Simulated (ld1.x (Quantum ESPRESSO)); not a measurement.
Building the TM potential for Dy (PBE, fully relativistic).

ld1.x (Quantum ESPRESSO) 7.5 input, shortened:

```
&input
   title='Dy', zed=66., rel=2, dft='PBE', iswitch=3,
   config='[Xe] 4f10 5d0 6s2 6p0', rel_dist='average'
 /
 &inputp
   pseudotype=2, tm=.true., lloc=0,
   nlcc=.true., new_core_ps=.true.
 /
4
5P  2  1   6.00   0.00  1.65  1.65  0.0
5D  3  2   0.00   0.00  2.55  2.55  0.0
4F  4  3  10.00   0.00  0.65  0.65  0.0
5S  1  0   2.00   0.00  2.20  2.20  0.0
 &test
   configts(1)='4f10 5s2 5p6 5d0 6s2 6p0'
 /
```

Open shells are filled in proportion to 2j + 1 (rel_dist='average').

Occupied shells without a wave of their own: 6s. They enter only through the test configuration that unscreens the potential, and ld1.x also counts them in the model core charge.

All-electron outer shells of the reference configuration (PBE, scalar-relativistic, ld1.x):

```tsv
shell	level (eV)	outermost node (bohr)	outermost maximum (bohr)
4p	-291.60	0.28	0.51
4d	-153.01	0.26	0.53
5s	-48.92	0.63	1.16
5p	-25.35	0.67	1.33
6s	-3.75	1.57	3.48
4f	-3.11	–	0.54
5d	-1.17	0.76	2.11
6p	-1.16	1.93	4.82
```

Does this generation succeed?

No. ld1.x (Quantum ESPRESSO) 7.5 stopped with "run_pseudo: Errors in PS-KS equation": the pseudo-atom solver did not find the valence states with the expected number of nodes, which is the usual sign of a ghost state. Before that it printed "Warning: n=4, l=3 expected 0 nodes, found 1".

Cost: the run behind this lasted 1 s of wall time on one thread (processor not recorded).
